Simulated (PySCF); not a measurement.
**Calculated properties of Mo(H2O)(CO)5 (`[O+]#[C-]->[Mo](<-[OH2])(<-[C-]#[O+])(<-[C-]#[O+])(<-[C-]#[O+])<-[C-]#[O+]`)**

Mo(H2O)(CO)5, C5H2MoO6 (singlet state).
Structure used (PBE0-D3(BJ)/def2-SVP), in Å, numbered top down from 1:
```xyz
14
C5H2MoO6 angstrom
Mo     0.0526   -0.0028   -0.1326
O      0.0445   -0.0215    2.2026
H     -0.4241   -0.7830    2.5628
H     -0.3965    0.7517    2.5728
C      0.0828    0.0115   -2.0911
O      0.0989    0.0188   -3.2427
C      2.1056   -0.0205   -0.1412
O      3.2467   -0.0319   -0.2108
C     -1.9846    0.0153   -0.2172
O     -3.1258    0.0279   -0.3253
C      0.0827    2.0399   -0.1724
O      0.1019    3.1823   -0.2519
C      0.0476   -2.0454   -0.2037
O      0.0484   -3.1862   -0.3060
```

From PBE0-D3(BJ)/def2-SVP geometry optimisation, gas phase, def2 core potentials past Kr (PySCF):

```
Point group                  : Cs
Rotational constants A, B, C : 0.699, 0.699, 0.594 GHz
```

**CAM-B3LYP/def2-SVPD ground state, ΔSCF and vertical TDDFT (core frozen in the response) (PySCF)**

```
Dipole moment                                          : 5.75 D
HOMO energy                                            : -7.52 eV
LUMO energy                                            : -1.49 eV
HOMO–LUMO gap                                          : 6.03 eV
Lowest singlet excitation                              : 2.84 eV (436 nm, f = 0.020)
Strongest line among the 10 lowest singlet transitions : S1 at 2.84 eV (436 nm, f = 0.020)
Lowest triplet excitation (Tamm–Dancoff)               : 2.41 eV
Static isotropic polarisability                        : 133.3 au
Vertical ionisation energy                             : 7.89 eV
Vertical electron affinity                             : 0.92 eV
```

From PBE0/pcSseg-1 (def2-TZVP on Mo) ground state and GIAO shieldings (PySCF):

```
Lowest Mulliken atomic charge                       : -0.53 e on Mo1
Highest Mulliken atomic charge                      : +0.35 e on C5
13C chemical shifts (computed TMS as zero) by class : 228.0 (C5), 214.2 (C7/C9/C11/C13) ppm
1H chemical shifts (computed TMS as zero) by class  : 0.63 (H3/H4) ppm
Mayer bond orders between heavy atoms               : Mo1–O2 0.23, Mo1–C5 1.19, Mo1–C7 0.86, Mo1–C9 0.91, Mo1–C11 0.90, Mo1–C13 0.90, C5–O6 2.17, C7–O8 2.25, C9–O10 2.22, C11–O12 2.23, C13–O14 2.23
```

Monoisotopic mass (most abundant isotopes): 255.8905 u.

3 of the 10 computed singlets lie in the visible range (750 to 380 nm, 1.65 to 3.26 eV), with an oscillator strength of 0.043 in sum. The rotational constants make it an asymmetric top with κ = (2B − A − C)/(A − C) = 1.0, nearer the oblate limit (+1). The ΔSCF ionisation energy exceeds −ε(HOMO) by 0.37 eV with CAM-B3LYP. The dipole equals about 19.2 × 10⁻³⁰ C·m (1 D = 3.33564 × 10⁻³⁰ C·m). With B = h/(8π²I), that is 505.379 GHz u Å² over I, the principal moments of inertia are 722.8, 723.3 and 851.5 u Å² (most abundant isotopes); the inertial defect Ic − Ia − Ib is -594.6 u Å² (zero for a rigid planar frame, negative otherwise). The largest Löwdin shares of the LUMO are 0.22 on Mo1, 0.10 on O2, 0.09 on C13 and 0.09 on C11.

Atoms past krypton carry effective core potentials; spin–orbit coupling is left out. Atoms bound to Mo lack the heavy atom's spin–orbit term in their shielding, so their NMR values are less reliable.

For the geometry optimisation (PBE0-D3(BJ)/def2-SVP), hardware: one thread of an AMD EPYC, no GPU (shared host). Cost: 8.6 min of wall time, 0.92 GiB resident at most.
